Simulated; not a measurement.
Results of a calculation; reference values are marked as such.
Q: The mean radii <r> (bohr) of the occupied orbitals of an atom or ion are listed with their occupations. Level of theory: Dirac Kohn-Sham, PBE, spin-unpolarised, spherical densities, finite nucleus; Fermi nuclear charge, rms radius of each element as measured or else 0.836 A^(1/3) + 0.57 fm (a radial shooting solver on a logarithmic mesh with Libxc functionals).

| orbital | occ. | <r> |
|---|---|---|
| 1s1/2 | 2 | 0.01070 |
| 2s1/2 | 2 | 0.04394 |
| 2p1/2 | 2 | 0.03454 |
| 2p3/2 | 4 | 0.04705 |
| 3s1/2 | 2 | 0.1157 |
| 3p1/2 | 2 | 0.1074 |
| 3p3/2 | 4 | 0.1297 |
| 3d3/2 | 4 | 0.1108 |
| 3d5/2 | 6 | 0.1171 |
| 4s1/2 | 2 | 0.2487 |
| 4p1/2 | 2 | 0.2446 |
| 4p3/2 | 4 | 0.2859 |
| 4d3/2 | 4 | 0.2780 |
| 4d5/2 | 6 | 0.2894 |
| 4f5/2 | 6 | 0.2696 |
| 4f7/2 | 8 | 0.2749 |
| 5s1/2 | 2 | 0.4974 |
| 5p1/2 | 2 | 0.5080 |
| 5p3/2 | 4 | 0.5920 |
| 5d3/2 | 4 | 0.6345 |
| 5d5/2 | 6 | 0.6613 |
| 6s1/2 | 2 | 1.057 |
| 6p1/2 | 2 | 1.148 |
| 6p3/2 | 4 | 1.406 |
| 5f5/2 | 6 | 0.8222 |
| 5f7/2 | 8 | 0.8446 |
| 7s1/2 | 1 | 2.875 |
| 6d3/2 | 4 | 2.092 |
| 6d5/2 | 1 | 2.299 |
| 7p1/2 | 1 | 3.834 |

Name the element and its charge. Open shells, if any, fill j = l - 1/2 first.

A: Z = 107, bohrium, charge 0: Bh in [Rn] 5f14 6d5 7s1 7p1. The 1s radius gives Z: for a bare nucleus <r> = (2 gamma + 1)/(2Z) with gamma = sqrt(1 - (Z/c)^2), 0.01051 bohr for Z = 107, and screening makes it slightly larger (0.01070 here). The occupations add up to 107, and the charge is Z minus that.

Cost: the run behind this took 0.25 s of wall time on one thread (processor not recorded).
